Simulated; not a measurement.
System: GeTe, charge 0, triplet. This triplet is an excited state, 2.1 eV above the singlet at CCSD(T)/def2-QZVPP. GeTe (SMILES [Ge]=[Te], triplet).
B3LYP-D3(BJ)/def2-TZVP minimum from the program:
```xyz
2

Ge     0.0000     0.0000    -1.6237
Te     0.0000     0.0000     0.9992
```
Charge 0, spin multiplicity 3.

Total energies in def2-QZVPP, 10 correlated electrons, 23 frozen orbitals. Open shells are spin-unrestricted; no spin-orbit coupling. Cores are frozen in correlated methods (noble-gas shells, and filled d and f shells in the p block). Past Kr the def2 sets carry scalar-relativistic core potentials. Spin-orbit terms, left out, reach several kcal/mol for Br and I, and more for heavier atoms. The UHF reference of GeTe ([Ge]=[Te], triplet) is spin-contaminated (<S^2> up to 0.03 over the pure value in the sets run). The spin of GeTe ([Ge]=[Te], triplet) was assumed, and the state is the lowest solution found for it. That solution is a single determinant with one electron moved from π to π* along one axis, which breaks the axial symmetry and mixes ³Σ⁺ with ³Δ; either pure state needs two determinants of equal weight. The largest doubles amplitude grows from 0.06 in CCSD to 0.35 in CCSDT, so these single-reference energies, CCSDT(Q) included, needn't be close to those of a pure state.

```csv
method,program,energy (Eh),minus CCSDT(Q) (mEh)
HF,unnamed code,-2342.41162,231.98
MP2,unnamed code,-2342.59960,44.00
CCSD,unnamed code,-2342.62649,17.11
CCSD(T),unnamed code,-2342.63846,5.14
CCSDT(Q),unnamed code,-2342.64360,0.00
```

Rough core times of the program's runs on a shared machine: CCSD(T) 8 min, CCSDT(Q) 3 h.
